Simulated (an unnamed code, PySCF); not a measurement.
Gas-phase reaction R1 → P1, each structure at its B3LYP-D3(BJ)/def2-TZVP stationary point, reached from a drawn start; harmonic modes at that level show minima.
R1, C6H6 (SMILES c1ccccc1) (charge 0, multiplicity 1):
```xyz
12

C     -0.79492     1.14039     0.03310
C     -1.38448    -0.11566    -0.05769
C     -0.58956    -1.25605    -0.09079
C      0.79492    -1.14039    -0.03310
C      1.38448     0.11566     0.05769
C      0.58956     1.25605     0.09079
H     -1.41381     2.02825     0.05885
H     -2.46237    -0.20571    -0.10262
H     -1.04857    -2.23395    -0.16151
H      1.41381    -2.02825    -0.05885
H      2.46237     0.20571     0.10262
H      1.04857     2.23395     0.16151
```
P1, C6H6 (SMILES C1=CC1C1C=C1) (charge 0, multiplicity 1):
| atom | x (Å) | y (Å) | z (Å) |
|---|---|---|---|
| C | 1.6323 | 1.1535 | 0.1050 |
| C | 1.9881 | -0.0806 | 0.2164 |
| C | 0.6283 | 0.1462 | -0.3873 |
| C | -0.6283 | -0.1462 | 0.3873 |
| C | -1.6324 | -1.1535 | -0.1050 |
| C | -1.9882 | 0.0805 | -0.2164 |
| H | 1.8461 | 2.1959 | 0.2641 |
| H | 2.7126 | -0.8092 | 0.5355 |
| H | 0.5044 | 0.0132 | -1.4644 |
| H | -0.5044 | -0.0132 | 1.4644 |
| H | -1.8462 | -2.1959 | -0.2642 |
| H | -2.7127 | 0.8092 | -0.5355 |

P less R. No zero-point or thermal terms. One arrangement of each flexible species, with no search for the lowest.

Correlated levels freeze the cores.

Codes used: unnamed code (Gaussian basis) for Hartree–Fock, density functionals and correlated methods; PySCF for the D3/D4 terms. No computed number here is a measurement.

PBE/def2-TZVPP gives 121.24 kcal/mol for the reaction energy.

Task: Predict the shift from PBE, with its sign, for: PBE-D3(BJ)/def2-TZVPP, r2SCAN/def2-TZVPP, B3LYP/def2-TZVPP, wB97M-V/def2-TZVPP, B2PLYP/def2-TZVPP, MP2/cc-pVQZ, CCSD(T)/cc-pVTZ.

Result: PBE-D3(BJ)/def2-TZVPP 1.09; r2SCAN/def2-TZVPP 5.29; B3LYP/def2-TZVPP 5.40; wB97M-V/def2-TZVPP 1.05; B2PLYP/def2-TZVPP 5.76; MP2/cc-pVQZ 5.28; CCSD(T)/cc-pVTZ 2.54 kcal/mol. 7 of 7 lie above PBE; the widest gap is to B2PLYP/def2-TZVPP.

The unnamed code is an electronic-structure program.
